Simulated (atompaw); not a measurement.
**Plane-wave convergence, PAW (atompaw) potential for neptunium**

Np, PAW, made with atompaw 4.2.0.5 (PBEsol, scalar-relativistic). Core [Xe] 4f14 5d10, reference 5f4 6s2 6p6 6d1.5 7s1.5 7p0. Waves: 6s (bound); 7s (bound); 6p (bound); 7p (bound, empty); 6d (bound); 6d channel at 2.4 Ry; 5f (bound); 5f channel at 0.1 Ry. Local part: bessel scheme, radius 2.55 bohr. Core correction: smooth core density matched at 1.95 bohr. Augmentation charge: sinc compensation charge, radius 2.60 bohr; PAW radius 3.00 bohr; waves and projectors: bloechl.

The pseudo-atom Hamiltonian at the reference potential is diagonalised in spherical Bessel functions j_l(qr) that vanish at 20 bohr, with q² up to the cutoff. All-electron valence levels (Ry): 6s -3.6426, 7s -0.3065, 6p -1.7345, 7p -0.0771, 6d -0.1504, 5f -0.2840.

Question: How do the lowest levels (Ry) of each channel move with the cutoff, and are there ghosts?

Answer:

```tsv
cutoff (Ry)	s #1	s #2	p #1	p #2	p #3	d #1	f #1	Σ f·Δε (mRy)
8	-3.6102	-0.3047	-1.6918	-0.0718	0.0520	-0.1448	-0.0196	1389.9
12	-3.6396	-0.3065	-1.7296	-0.0764	0.0503	-0.1501	-0.1992	374.7
18	-3.6425	-0.3065	-1.7343	-0.0770	0.0501	-0.1504	-0.2667	70.9
25	-3.6426	-0.3065	-1.7345	-0.0770	0.0501	-0.1504	-0.2818	8.9
35	-3.6426	-0.3065	-1.7345	-0.0770	0.0501	-0.1504	-0.2840	0.3
45	-3.6426	-0.3065	-1.7345	-0.0770	0.0501	-0.1504	-0.2840	0.0
400	-3.6426	-0.3065	-1.7345	-0.0770	0.0501	-0.1504	-0.2840	0.0
```

Result: no extra level below or beside the all-electron valence levels (s, p, d, f tested); 10 mRy is reached at 25 Ry and 1 mRy at 35 Ry.

Cost: the atompaw run behind this needed 21 s of wall time on one thread (processor not recorded).
